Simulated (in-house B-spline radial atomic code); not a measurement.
## Ionising Es IX (Es8+) with different functionals

Computed with an all-electron radial atomic-structure program (B-spline basis): four-component Dirac-Coulomb Hamiltonian, Fermi nucleus of rms radius 5.85048 fm, spin-restricted, spherical fractional occupations for the functionals, and exact exchange of hybrids averaged over the configuration. The ionisation energy is the difference of two self-consistent energies, [Rn] 5f5 → [Rn] 5f4, without Breit or QED terms; ε is the level of the shell that loses the electron (mean over j). The electron is taken from both j subshells in proportion to 2j + 1, so the result is a j average, not the step between ground levels.

```tsv
method	rung	ΔSCF (eV)	-ε(5f) (eV)
BHandHLYP	global hybrid	136.50	132.19
B97-1	global hybrid	137.06	129.04
LC-wPBE	range-separated hybrid	137.10	131.97
HSE06	range-separated hybrid	136.98	129.07
```

(1) Among the functionals, which spreads more, the ΔSCF values or the orbital energies?

(2) How do they compare with the NIST value?

Answers

(1) The orbital energies: ΔSCF values span about 0.60 eV and the orbital energies 3.15 eV; here energy differences depend much less on the functional than eigenvalues do.

(2) NIST lists 137 eV ± 2.2 (tabulated theory, ground level to ground level). Errors run from -0.50 to +0.10 eV; all lie within about twice that uncertainty, so the table can't rank the methods.

Cost: 4 timed runs behind this needed 2.5 to 10 s of wall time each, on one thread (processor not recorded).
